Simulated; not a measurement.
AlEt2(OiPr) (C₇H₁₇AlO). The state is a singlet with charge 0. Geometry PBE-D4/def2-SVP, basis def2-TZVP.

```
atom   x (Å)   y (Å)   z (Å)
 Al1  -0.761   0.334   0.657
  C2  -1.230   1.875  -0.494
  C3  -0.260   2.366  -1.578
  H4  -1.484   2.706   0.205
  H5  -2.213   1.610  -0.954
  H6  -0.663   3.228  -2.151
  H7   0.711   2.691  -1.149
  H8  -0.028   1.571  -2.317
  C9  -1.692   0.030   2.369
 C10  -1.291  -1.226   3.159
 H11  -2.787   0.025   2.153
 H12  -1.551   0.946   2.990
 H13  -1.856  -1.328   4.111
 H14  -1.463  -2.153   2.573
 H15  -0.211  -1.220   3.418
 O16   0.419  -0.864   0.286
 C17   1.362  -1.302  -0.662
 C18   2.517  -0.304  -0.790
 C19   0.696  -1.592  -2.011
 H20   1.786  -2.263  -0.281
 H21   2.155   0.660  -1.206
 H22   3.312  -0.690  -1.460
 H23   2.967  -0.108   0.203
 H24  -0.140  -2.308  -1.882
 H25   0.288  -0.658  -2.454
 H26   1.416  -2.026  -2.734
```

```json
{"run": "A", "HOMO (eV)": "-5.64", "LUMO (eV)": "-0.82"}
{"run": "B", "HOMO (eV)": "-6.89", "LUMO (eV)": "-0.04"}
{"run": "C", "HOMO (eV)": "-5.99", "LUMO (eV)": "-0.70"}
{"run": "D", "HOMO (eV)": "-5.89", "LUMO (eV)": "-0.49"}
```

The runs used B97M-V, PBE, PBE0, r2SCAN. Estimate which is which.

A PBE (0 % exact exchange); B PBE0 (25 % exact exchange); C B97M-V (0 % exact exchange); D r2SCAN (0 % exact exchange). Exact exchange lowers occupied and raises empty levels; among semilocal functionals meta-GGAs tend to open the gap a little, and such runs are hard to tell apart. The gap grows from 4.81 eV (PBE) to 6.85 eV (PBE0).

Cost: 4 timed runs behind this (inputs of 26 atoms) took 2.3 to 3.5 s of wall time each, on one NVIDIA H100 GPU, with 2 threads of AMD EPYC 7R13. For example: PBE-D4/def2-TZVP single point, 2.3 s; B97M-V/def2-TZVP single point, 3.5 s. The times give a sense of scale, and aren't a controlled comparison. The hosts and some GPUs were shared, and the program was a development build.
